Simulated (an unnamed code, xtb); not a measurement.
One start relaxed at several levels (xtb for GFN2-xTB, else the unnamed code in def2-TZVP with def2 ECPs; the unnamed code runs unrestricted): Ta(O)F2 (intended: SMILES [O]=[Ta]([F])[F]), every atom displaced at random, sigma 0.30 A.

```xyz
4

Ta    -0.3822    -0.2447     0.3666
O      0.5534     1.2781    -1.4873
F      1.0962     0.2207     1.4387
F     -1.2673    -1.2541    -0.3180
```
Charge 0, spin multiplicity 2.

Bonds are judged by distance (1.2 times the sum of covalent radii, 1.32 for bridging hydrogen, 1.5 where pieces are held stiffly; atoms across a flat four-ring of two O, N, S or halogen bridges, and doubly bridged s-block atoms, are not joined).

The multiplicity alone is fixed; the levels may sit in different spatial states.

| level | first stationary point | lowering from it (kcal/mol) | final structure | point group | F–Ta bonds (Å) | O–Ta bonds (Å) | lowest mode (cm⁻¹) | rough cost (core-s, shared machine) |
|---|---|---|---|---|---|---|---|---|
| GFN2-xTB | minimum | 0.0 | same bonds | C2v | 1.823 | 1.725 | 113 | - |
| PBE | minimum | 0.0 | same bonds | Cs | 1.893 | 1.727 | 49 | 200 |
| PBE0 | very flat minimum (lowest mode 10 cm⁻¹; its symmetry is not resolved) | 0.0 | same bonds | C2v | … | … | 10 | 300 |

Question: Estimate the withheld PBE0 entries.

Answer: 
- PBE0, F–Ta bonds (Å): 1.881
- PBE0, O–Ta bonds (Å): 1.709

Spin–orbit coupling is left out, which matters for heavy atoms. The multiplicity was held at 2; other spin states were not compared, and one may lie lower.
GFN2-xTB: This xTB method has no spin polarisation; the multiplicity only sets the occupations.
PBE: At the end point <S²> = 0.75.
PBE0: At the end point <S²> = 0.76.
